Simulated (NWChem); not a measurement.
Species: GaNH$_{4}$F$_{2}$; SMILES of its parts N.[F][GaH][F]

```xyz
8

Ga    -0.2483    -0.0006     0.3541
H     -0.4164    -0.0011     1.9093
F     -0.6088     1.4676    -0.5836
F     -0.6028    -1.4701    -0.5838
N      1.8068     0.0041    -0.1960
H      2.5024     0.0050     0.5483
H      1.9315     0.8340    -0.7766
H      1.9349    -0.8245    -0.7778
```
Atoms are numbered in this order, from 1.

All runs: NWChem. Medium grid unless said otherwise, to which SCAN and Minnesota functionals are sensitive. Coordinates come from a B3LYP/6-31G* (spherical d) optimisation. B3LYP is NWChem's, with the RPA form of VWN correlation. Total energies of different functionals are on different scales.

```tsv
level	energy (Ha)	highest occupied level (eV)	orbital gap (eV)	dipole (D)
B3LYP/def2-SVP	-2181.4206	-8.46	8.34	5.89
PBE/def2-SVP	-2180.8134	-7.04	6.42	5.79
B97-2/def2-SVP	-2181.7850	-8.48	8.74	5.92
BLYP/def2-SVP	-2181.3899	-6.93	6.27	5.76
OLYP/def2-SVP	-2181.8377	-6.96	6.24	5.76
r2SCAN/def2-SVP	-2181.2489	-7.50	7.59	5.92
LRC-wPBEh/def2-SVP	-2180.8923	-10.59	12.55	5.94
LDA (Slater exchange, VWN5)/def2-SVP	-2176.6114	(withheld)	(withheld)	5.88
MN15-L/def2-SVP	-2181.0962	-7.76	7.68	5.87
```

**Question.** Some entries are withheld; supply them.

**Answer.** 
- LDA (Slater exchange, VWN5)/def2-SVP, highest occupied level (eV): -7.18
- LDA (Slater exchange, VWN5)/def2-SVP, orbital gap (eV): 6.47
